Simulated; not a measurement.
A series of C-H bond dissociation energy values:

A. CNB(C)C [N-dimethylboranylmethanamine] → [CH2]NB(C)C + H atom
B. CCC(=O)CC → [CH2]CC(=O)CC + H atom
C. NC1CCCCC1 → N[C]1CCCCC1 + H atom
D. [H]/[C-]=[O+]/[H] (CH2O) -> [C-]=[OH+] (CHO) + H atom

Quantity: bond dissociation energy (electronic energy difference), kJ/mol. Structures are relaxed separately at B3LYP-D3(BJ)/def2-TZVP, one conformer each, not searched for the lowest. Unstable Hartree-Fock reference: [H]/[C-]=[O+]/[H] (CH2O). Valence correlation only, unless marked. Open shells are spin-unrestricted. No spin-orbit coupling. No relativistic terms. CBS marks a two-point X^-3 extrapolation of the correlation energy; Hartree-Fock from the larger set. [CCSD(T)-MP2]/basis is that difference in the basis named.

|  | PBE0-D4/def2-TZVP (unnamed code + dftd4) | PBE0/def2-QZVPP | r2SCANh-D4/def2-TZVPD (unnamed code + dftd4) | RI-MP2/CBS(cc-pVTZ,cc-pVQZ)+[CCSD(T)-MP2]/cc-pVTZ |
|---|---|---|---|---|
| A | 398.9 | 398.1 | 393.3 | ___ |
| B | 442.2 | 441.8 | 435.2 | ___ |
| C | 385.9 | 384.3 | 382.5 | ___ |
| D | 337.0 | 337.1 | 331.6 | ___ |

Q: What belongs in the gaps?

A: 
- A, RI-MP2/CBS(cc-pVTZ,cc-pVQZ)+[CCSD(T)-MP2]/cc-pVTZ: 421.9
- B, RI-MP2/CBS(cc-pVTZ,cc-pVQZ)+[CCSD(T)-MP2]/cc-pVTZ: 462.2
- C, RI-MP2/CBS(cc-pVTZ,cc-pVQZ)+[CCSD(T)-MP2]/cc-pVTZ: 415.1
- D, RI-MP2/CBS(cc-pVTZ,cc-pVQZ)+[CCSD(T)-MP2]/cc-pVTZ: 358.2
